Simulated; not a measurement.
**Nudged elastic band run: CH4NSn**

Input file:

```yaml
crystal:
  periodic: [false, false, false]
  atoms:
    - { symbol: H, position_ang: [1.27626, -0.071175, 0.616119] }
    - { symbol: Sn, position_ang: [1.528162, 1.615959, -1.036289] }
    - { symbol: C, position_ang: [-1.760834, -1.453874, -0.183369] }
    - { symbol: "N", position_ang: [-0.677755, -1.252825, 0.199902] }
    - { symbol: H, position_ang: [-2.76931, -1.631846, -0.548866] }
    - { symbol: H, position_ang: [1.943296, 0.309081, 0.816731] }
    - { symbol: H, position_ang: [0.460281, 2.484579, 0.135873] }
magnetization:
  spin_polarized: true
  initial_magnetization: 1
basis:
  gaussian: { orbitals: def2-SVP }
hamiltonian:
  xc: pbe
  dispersion: d4
neb:
  order_check: false
  images: 5
  f_tol: 0.03
  max_iterations: 60
  final_atoms:
    - { symbol: H, position_ang: [0.16271104, -1.23408762, 0.66545463] }
    - { symbol: Sn, position_ang: [0.59021882, 1.68339291, -1.12914894] }
    - { symbol: C, position_ang: [-0.39046009, -2.09407779, 1.04808626] }
    - { symbol: "N", position_ang: [-0.99117361, -3.0100795, 1.45256877] }
    - { symbol: H, position_ang: [-0.94599748, 1.19021511, -1.78282258] }
    - { symbol: H, position_ang: [1.20396935, 0.38122155, -0.13420977] }
    - { symbol: H, position_ang: [0.37083198, 3.08331435, -0.11982737] }
  initial_path:
    images:
      - { positions_ang: [[1.27626, -0.071175, 0.616119], [1.528162, 1.615959, -1.036289], [-1.760834, -1.453874, -0.183369], [-0.677755, -1.252825, 0.199902], [-2.76931, -1.631846, -0.548866], [1.943296, 0.309081, 0.816731], [0.460281, 2.484579, 0.135873]] }
      - { positions_ang: [[0.81468431, -0.18174703, 0.48609471], [1.27371548, 1.49798022, -1.02693106], [-1.38965474, -1.49441454, 0.11830682], [-0.80142108, -1.69428128, 0.4919871], [-2.14684412, -0.92604966, -0.81279609], [1.85247253, 0.26826442, 0.6200247], [0.39714763, 2.53014686, 0.12341482]] }
      - { positions_ang: [[0.35310862, -0.29231906, 0.35607041], [1.01926895, 1.38000144, -1.01757311], [-1.01847549, -1.53495508, 0.41998264], [-0.92508717, -2.13573755, 0.7840722], [-1.52437823, -0.22025331, -1.07672618], [1.76164905, 0.22744784, 0.42331841], [0.33401425, 2.57571472, 0.11095663]] }
      - { positions_ang: [[-0.10846706, -0.40289109, 0.22604612], [0.76482243, 1.26202266, -1.00821517], [-0.64729623, -1.57549562, 0.72165846], [-1.04875325, -2.57719383, 1.0761573], [-0.90191235, 0.48554303, -1.34065627], [1.67082558, 0.18663127, 0.22661211], [0.27088088, 2.62128258, 0.09849845]] }
      - { positions_ang: [[-0.01807436, -0.6799566, 0.37251562], [0.70662123, 1.40247941, -1.04852642], [-0.56168418, -1.74835635, 0.83046772], [-1.02956004, -2.72148905, 1.20162779], [-0.9166074, 0.72043373, -1.48804504], [1.51520684, 0.25149469, 0.10633815], [0.30419791, 2.77529317, 0.02572318]] }
      - { positions_ang: [[0.07231834, -0.95702211, 0.51898513], [0.64842003, 1.54293616, -1.08883768], [-0.47607214, -1.92121707, 0.93927699], [-1.01036682, -2.86578428, 1.32709828], [-0.93130244, 0.95532442, -1.63543381], [1.35958809, 0.31635812, -0.01393581], [0.33751495, 2.92930376, -0.0470521]] }
      - { positions_ang: [[0.16271104, -1.23408762, 0.66545463], [0.59021882, 1.68339291, -1.12914894], [-0.39046009, -2.09407779, 1.04808626], [-0.99117361, -3.0100795, 1.45256877], [-0.94599748, 1.19021511, -1.78282258], [1.20396935, 0.38122155, -0.13420977], [0.37083198, 3.08331435, -0.11982737]] }
```

Launched with:

```bash
$ dft run input.yaml --threads 2 --pin off --max-ram 3072MiB --backend cpu --events-out ev --progress --plain --runs-dir out
```

Output, in part (warnings, iteration lines):

```
NEB end point (image 0): max|allowed force component| = 9.450e-3 eV/Å (the criterion of neb.relax_end_points is 1.000e-2)
NEB end point (image 6): max|allowed force component| = 1.375e-2 eV/Å (the criterion of neb.relax_end_points is 1.000e-2)
NEB iter   1: max|band force component| = 2.414e2 eV/Å  barrier→ = 44.4484 eV  barrier← = 44.6122 eV  Δτ_max = 0.2000 Å  (451 SCF iters)
NEB iter   2: max|band force component| = 1.055e2 eV/Å  barrier→ = 17.7516 eV  barrier← = 17.9154 eV  Δτ_max = 0.2000 Å  (186 SCF iters)
NEB iter   3: max|band force component| = 4.927e1 eV/Å  barrier→ = 6.3136 eV  barrier← = 6.4774 eV  Δτ_max = 0.2000 Å  (182 SCF iters)
NEB iter   4: max|band force component| = 2.518e1 eV/Å  barrier→ = 3.1250 eV  barrier← = 3.2888 eV  Δτ_max = 0.2000 Å  (183 SCF iters)
NEB iter   5: max|band force component| = 1.098e1 eV/Å  barrier→ = 2.1142 eV  barrier← = 2.2780 eV  Δτ_max = 0.2000 Å  (181 SCF iters)
NEB iter   6: max|band force component| = 6.177e0 eV/Å  barrier→ = 1.7787 eV  barrier← = 1.9425 eV  Δτ_max = 0.2000 Å  (180 SCF iters)
NEB iter   7: max|band force component| = 5.537e0 eV/Å  barrier→ = 1.5795 eV  barrier← = 1.7433 eV  Δτ_max = 0.1943 Å  (174 SCF iters)
NEB iter   8: max|band force component| = 6.231e0 eV/Å  barrier→ = 1.6015 eV  barrier← = 1.7653 eV  Δτ_max = 0.1034 Å  (182 SCF iters)
NEB iter   9: max|band force component| = 6.642e0 eV/Å  barrier→ = 1.0662 eV  barrier← = 1.2300 eV  Δτ_max = 0.0498 Å  (175 SCF iters)
NEB iter  10: max|band force component| = 4.859e0 eV/Å  barrier→ = 0.7518 eV  barrier← = 0.9156 eV  Δτ_max = 0.0489 Å  (166 SCF iters)
NEB iter  11: max|band force component| = 2.479e0 eV/Å  barrier→ = 0.6569 eV  barrier← = 0.8208 eV  Δτ_max = 0.1016 Å  (165 SCF iters)
NEB iter  12: max|band force component| = 1.393e0 eV/Å  barrier→ = 0.6745 eV  barrier← = 0.8383 eV  Δτ_max = 0.0992 Å  (169 SCF iters)
NEB iter  13: max|band force component| = 2.386e0 eV/Å  barrier→ = 0.6756 eV  barrier← = 0.8394 eV  Δτ_max = 0.0499 Å  (169 SCF iters)
NEB iter  14: max|band force component| = 1.333e0 eV/Å  barrier→ = 0.7092 eV  barrier← = 0.8730 eV  CI = image 4  Δτ_max = 0.0984 Å  (166 SCF iters)
NEB iter  15: max|band force component| = 1.296e0 eV/Å  barrier→ = 0.6365 eV  barrier← = 0.8003 eV  CI = image 4  Δτ_max = 0.0987 Å  (165 SCF iters)
NEB iter  16: max|band force component| = 1.046e0 eV/Å  barrier→ = 0.5608 eV  barrier← = 0.7246 eV  CI = image 4  Δτ_max = 0.0983 Å  (167 SCF iters)
NEB iter  17: max|band force component| = 1.034e0 eV/Å  barrier→ = 0.5623 eV  barrier← = 0.7261 eV  CI = image 3  Δτ_max = 0.0953 Å  (166 SCF iters)
NEB iter  18: max|band force component| = 9.366e-1 eV/Å  barrier→ = 0.5554 eV  barrier← = 0.7193 eV  CI = image 3  Δτ_max = 0.0985 Å  (168 SCF iters)
NEB iter  19: max|band force component| = 1.370e0 eV/Å  barrier→ = 0.5944 eV  barrier← = 0.7582 eV  CI = image 4  Δτ_max = 0.0500 Å  (170 SCF iters)
NEB iter  20: max|band force component| = 1.242e0 eV/Å  barrier→ = 0.5709 eV  barrier← = 0.7347 eV  CI = image 4  Δτ_max = 0.0981 Å  (163 SCF iters)
NEB iter  21: max|band force component| = 5.903e-1 eV/Å  barrier→ = 0.5343 eV  barrier← = 0.6981 eV  CI = image 3  Δτ_max = 0.2000 Å  (162 SCF iters)
NEB iter  22: max|band force component| = 8.438e-1 eV/Å  barrier→ = 0.5653 eV  barrier← = 0.7291 eV  CI = image 3  Δτ_max = 0.0993 Å  (176 SCF iters)
NEB iter  23: max|band force component| = 1.683e0 eV/Å  barrier→ = 0.5801 eV  barrier← = 0.7439 eV  CI = image 3  Δτ_max = 0.0497 Å  (160 SCF iters)
NEB iter  24: max|band force component| = 1.014e0 eV/Å  barrier→ = 0.5654 eV  barrier← = 0.7292 eV  CI = image 3  Δτ_max = 0.0496 Å  (166 SCF iters)
NEB iter  25: max|band force component| = 1.142e0 eV/Å  barrier→ = 0.5773 eV  barrier← = 0.7411 eV  CI = image 3  Δτ_max = 0.0495 Å  (167 SCF iters)
NEB iter  26: max|band force component| = 8.288e-1 eV/Å  barrier→ = 0.5464 eV  barrier← = 0.7102 eV  CI = image 3  Δτ_max = 0.0497 Å  (161 SCF iters)
NEB iter  27: max|band force component| = 8.756e-1 eV/Å  barrier→ = 0.5478 eV  barrier← = 0.7116 eV  CI = image 3  Δτ_max = 0.0496 Å  (160 SCF iters)
NEB iter  28: max|band force component| = 5.855e-1 eV/Å  barrier→ = 0.5353 eV  barrier← = 0.6991 eV  CI = image 3  Δτ_max = 0.0497 Å  (160 SCF iters)
NEB iter  29: max|band force component| = 5.077e-1 eV/Å  barrier→ = 0.5302 eV  barrier← = 0.6940 eV  CI = image 3  Δτ_max = 0.0993 Å  (162 SCF iters)
NEB iter  30: max|band force component| = 3.961e-1 eV/Å  barrier→ = 0.5173 eV  barrier← = 0.6811 eV  CI = image 3  Δτ_max = 0.1856 Å  (167 SCF iters)
NEB iter  31: max|band force component| = 7.326e-1 eV/Å  barrier→ = 0.5643 eV  barrier← = 0.7281 eV  CI = image 3  Δτ_max = 0.0905 Å  (170 SCF iters)
NEB iter  32: max|band force component| = 1.423e0 eV/Å  barrier→ = 0.5380 eV  barrier← = 0.7018 eV  CI = image 3  Δτ_max = 0.0454 Å  (165 SCF iters)
NEB iter  33: max|band force component| = 7.400e-1 eV/Å  barrier→ = 0.5313 eV  barrier← = 0.6952 eV  CI = image 3  Δτ_max = 0.0906 Å  (153 SCF iters)
NEB iter  34: max|band force component| = 6.016e-1 eV/Å  barrier→ = 0.5233 eV  barrier← = 0.6871 eV  CI = image 3  Δτ_max = 0.1803 Å  (165 SCF iters)
NEB iter  35: max|band force component| = 6.633e-1 eV/Å  barrier→ = 0.5202 eV  barrier← = 0.6840 eV  CI = image 3  Δτ_max = 0.1821 Å  (171 SCF iters)
NEB iter  36: max|band force component| = 8.999e-1 eV/Å  barrier→ = 0.5328 eV  barrier← = 0.6966 eV  CI = image 3  Δτ_max = 0.0912 Å  (169 SCF iters)
NEB iter  37: max|band force component| = 1.185e0 eV/Å  barrier→ = 0.5614 eV  barrier← = 0.7252 eV  CI = image 3  Δτ_max = 0.0912 Å  (162 SCF iters)
NEB iter  38: max|band force component| = 7.196e-1 eV/Å  barrier→ = 0.5151 eV  barrier← = 0.6789 eV  CI = image 3  Δτ_max = 0.0901 Å  (165 SCF iters)
NEB iter  39: max|band force component| = 7.297e-1 eV/Å  barrier→ = 0.5135 eV  barrier← = 0.6774 eV  CI = image 3  Δτ_max = 0.0446 Å  (169 SCF iters)
NEB iter  40: max|band force component| = 6.219e-1 eV/Å  barrier→ = 0.5147 eV  barrier← = 0.6785 eV  CI = image 3  Δτ_max = 0.0444 Å  (164 SCF iters)
NEB iter  41: max|band force component| = 7.577e-1 eV/Å  barrier→ = 0.5348 eV  barrier← = 0.6987 eV  CI = image 3  Δτ_max = 0.0891 Å  (167 SCF iters)
NEB iter  42: max|band force component| = 9.101e-1 eV/Å  barrier→ = 0.5226 eV  barrier← = 0.6864 eV  CI = image 3  Δτ_max = 0.0443 Å  (165 SCF iters)
NEB iter  43: max|band force component| = 1.177e0 eV/Å  barrier→ = 0.5371 eV  barrier← = 0.7009 eV  CI = image 3  Δτ_max = 0.0707 Å  (167 SCF iters)
NEB iter  44: max|band force component| = 9.323e-1 eV/Å  barrier→ = 0.5552 eV  barrier← = 0.7190 eV  CI = image 3  Δτ_max = 0.0885 Å  (167 SCF iters)
NEB iter  45: max|band force component| = 1.040e0 eV/Å  barrier→ = 0.5576 eV  barrier← = 0.7214 eV  CI = image 3  Δτ_max = 0.1764 Å  (168 SCF iters)
NEB iter  46: max|band force component| = 1.085e0 eV/Å  barrier→ = 0.5661 eV  barrier← = 0.7299 eV  CI = image 3  Δτ_max = 0.2000 Å  (166 SCF iters)
NEB iter  47: max|band force component| = 1.062e0 eV/Å  barrier→ = 0.5704 eV  barrier← = 0.7342 eV  CI = image 3  Δτ_max = 0.2000 Å  (167 SCF iters)
NEB iter  48: max|band force component| = 1.310e0 eV/Å  barrier→ = 0.5870 eV  barrier← = 0.7508 eV  CI = image 3  Δτ_max = 0.1920 Å  (170 SCF iters)
NEB iter  49: max|band force component| = 2.124e0 eV/Å  barrier→ = 0.7766 eV  barrier← = 0.9404 eV  CI = image 4  Δτ_max = 0.1011 Å  (181 SCF iters)
NEB iter  50: max|band force component| = 1.451e0 eV/Å  barrier→ = 0.6958 eV  barrier← = 0.8596 eV  CI = image 4  Δτ_max = 0.0996 Å  (175 SCF iters)
NEB iter  51: max|band force component| = 2.308e0 eV/Å  barrier→ = 0.7816 eV  barrier← = 0.9454 eV  CI = image 2  Δτ_max = 0.0501 Å  (171 SCF iters)
NEB iter  52: max|band force component| = 2.282e0 eV/Å  barrier→ = 0.8096 eV  barrier← = 0.9734 eV  CI = image 2  Δτ_max = 0.1015 Å  (166 SCF iters)
NEB iter  53: max|band force component| = 1.965e0 eV/Å  barrier→ = 0.8701 eV  barrier← = 1.0339 eV  CI = image 2  Δτ_max = 0.2000 Å  (166 SCF iters)
NEB iter  54: max|band force component| = 1.386e0 eV/Å  barrier→ = 1.0761 eV  barrier← = 1.2399 eV  CI = image 2  Δτ_max = 0.1990 Å  (178 SCF iters)
NEB iter  55: max|band force component| = 1.458e0 eV/Å  barrier→ = 0.9509 eV  barrier← = 1.1148 eV  CI = image 2  Δτ_max = 0.1011 Å  (175 SCF iters)
NEB iter  56: max|band force component| = 1.196e0 eV/Å  barrier→ = 0.8950 eV  barrier← = 1.0589 eV  CI = image 2  Δτ_max = 0.1005 Å  (165 SCF iters)
NEB iter  57: max|band force component| = 1.243e0 eV/Å  barrier→ = 0.8913 eV  barrier← = 1.0552 eV  CI = image 2  Δτ_max = 0.1049 Å  (164 SCF iters)
NEB iter  58: max|band force component| = 1.179e0 eV/Å  barrier→ = 0.8547 eV  barrier← = 1.0185 eV  CI = image 2  Δτ_max = 0.0500 Å  (172 SCF iters)
NEB iter  59: max|band force component| = 7.442e-1 eV/Å  barrier→ = 0.8337 eV  barrier← = 0.9975 eV  CI = image 2  Δτ_max = 0.1008 Å  (169 SCF iters)
NEB iter  60: max|band force component| = 6.624e-1 eV/Å  barrier→ = 0.7996 eV  barrier← = 0.9634 eV  CI = image 2  Δτ_max = 0.1002 Å  (163 SCF iters)
Error: NEB band did not converge after 60 iterations: max|band force component| = 6.62e-1 eV/Å (threshold 3.0e-2); raise `neb.max_iterations` in a new run, which can start from the last band evaluated (`neb.initial_path`, with `crystal.atoms` and `neb.final_atoms` set to its first and last images), …
```

The run ended unconverged. The band didn't meet its force threshold, so its energies are provisional: the largest band force was still 0.66 eV/Å, and over the last iterations the top moved between 0.80 and 0.85 eV. Neighbouring images lie up to 1.8 Å apart, so the band is torn or far too coarse.

Final band (atoms are numbered from 1 in the order of the input):

| image | path coordinate (Å) | energy (eV) | H1–H6 (Å) | C3–H5 (Å) | H1–C3 (Å) |
| --- | --- | --- | --- | --- | --- |
| 0 | 0.00 | 0.00 | 0.79 | 1.09 | 3.43 |
| 1 | 1.66 | 0.03 | 0.79 | 1.09 | 2.84 |
| 2 | 3.33 | 0.80 | 1.04 | 1.11 | 1.44 |
| 3 | 5.16 | 0.42 | 3.05 | 1.12 | 1.13 |
| 4 | 6.99 | 0.45 | 3.25 | 1.94 | 1.08 |
| 5 | 8.82 | -0.14 | 2.82 | 3.25 | 1.09 |
| 6 | 10.65 | -0.16 | 2.08 | 4.37 | 1.09 |

Run time: 7.9 min on 2 threads of Arm Neoverse V1 (shared host), peak memory 0.15 GiB.
